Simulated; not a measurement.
Job for the program: U-wB97X-V/cc-pVTZ on BH6N (SMILES B.N), a point of a bond scan (R = 0.914 Å).

Input:
```yaml
crystal:
  periodic: [false, false, false]
  atoms:
    - {symbol: B, position_ang: [0.24110658, 0.71646625, 0.54143343]}
    - {symbol: H, position_ang: [1.06053104, 0.26654095, 1.30683230]}
    - {symbol: H, position_ang: [0.69017431, 1.54276761, -0.21704457]}
    - {symbol: H, position_ang: [-0.78508878, 1.06009332, 1.07861883]}
    - {symbol: N, position_ang: [-0.18885986, -0.56121119, -0.42410721]}
    - {symbol: H, position_ang: [-0.54303324, -1.24196845, 0.07302773]}
    - {symbol: H, position_ang: [0.61665346, -0.92530833, -0.92480236]}
    - {symbol: H, position_ang: [-0.88339810, -0.28033829, -1.11028583]}
basis:
  gaussian:
    orbitals: cc-pVTZ
hamiltonian:
  xc: {name: wB97X-V}
magnetization: {spin_polarized: true, initial_magnetization: 0}
```

The log:

```
WARN dft: RAYON_NUM_THREADS=1 ignored (pool sized by the plan → 1); use --threads N
Functional definition: wB97X-V
integrals: 0.05 GiB planned
747 factors; their error is unknown
integrals: 0.09 GiB planned
192 factors; integrals over basis functions are off by at most 1.6e-5 eV
mean field: 0.72 GiB planned
mean field evaluation 1: about -2261.5057 eV, gradient 2.6e1 eV
mean field evaluation 2: about -2262.9088 eV, gradient 1.9e1 eV
mean field evaluation 4: about -2264.1922 eV, gradient 5.9e-1 eV
mean field evaluation 8: about -2264.1893 eV, gradient 3.2e-3 eV
mean field -2264.18928463 eV, -83.2074214877 hartree, gradient 3.0e-5 eV, S^2 0.000000; 0 other end points of the search recorded, 0 dependent functions left out
reference -2264.18928288 eV, -83.2074214231 hartree; 9, 9 occupied and 135, 135 virtual orbitals, 747 factors
Total energy: -2264.18928288 eV, -83.2074214231 hartree
```

The calculation finished and met its thresholds.

Cost: around 8 core-seconds (rough).
